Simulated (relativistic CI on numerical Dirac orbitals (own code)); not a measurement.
**Sensitivity of the levels of Og XVII to α and to the nuclear radius**

Computed by Dirac-Coulomb-Breit CI, orbitals from a KLI potential per configuration, derivatives by finite differences, unscaled Slater integrals, QED left out (own radial code, finite nucleus).

CI space (outside the closed core [Xe] 4f14 5d10 5f14 6s2): 6p6.6d2, 6p6.6d.7s, 6p6.6d.6f, 6p6.7s2, 6p5.6d3, 6p6.6f2, 6p6.6d.7p, 6p6.7s.7p. Levels of other configurations are missing.

With x = (α/α₀)² − 1 an excitation energy changes as ω = ω₀ + qx; K = 2q/ω₀ is the relative enhancement. Terms are leading LS components, so labels can repeat. The field-shift factor is F = δν/δ⟨r²⟩ for the transition from the lowest level.

Lowest level 6p6.6d2 3F_2.

```tsv
Level	ω₀ (cm⁻¹)	q (cm⁻¹)	K	F (GHz/fm²)
6p6.6d2 3P_0	28121	2472	0.176	8.73
6p6.6d2 3F_3	71919	65620	1.82	111
6p6.6d2 3P_2	84665	63580	1.5	130
6p6.6d2 3P_1	89371	65600	1.47	116
6p6.6d2 1G_4	90476	66860	1.48	118
6p6.6d2 3F_4	155149	129500	1.67	231
6p6.6d2 3P_2	163230	126800	1.55	273
6p6.6d2 1S_0	193336	124900	1.29	271
6p6.6d.7s 3D_1	328688	-570400	-3.47	6180
6p6.6d.7s 3D_2	334906	-560900	-3.35	6090
6p6.6d.7s 3D_3	405278	-506300	-2.5	6310
6p6.6d.7s 1D_2	418329	-486800	-2.33	6110
6p6.6d.7p 3F°_2	495035	-518400	-2.09	1950
6p6.6d.7p 3D°_1	503871	-488500	-1.94	1870
6p5.6d3 3D°_2	529161	32470	0.123	307
6p5.6d3 5D°_1	535671	27630	0.103	342
6p5.6d3 5D°_0	540684	36280	0.134	301
6p5.6d3 3F°_3	547658	34370	0.126	303
6p6.6d.7p 3P°_2	575927	-414800	-1.44	1960
6p6.6d.7p 3F°_3	578813	-404200	-1.4	1940
6p5.6d3 5F°_3	587170	80320	0.274	445
6p5.6d3 5S°_2	595196	80160	0.269	467
6p5.6d3 5G°_4	596663	99610	0.334	418
```

At this charge energies of transitions that change n are usually good to better than 1 %, and those within a shell (Δn = 0) to a few per cent. Terms inside the open d or f shell come out 10 to 20 % too wide with unscaled integrals.
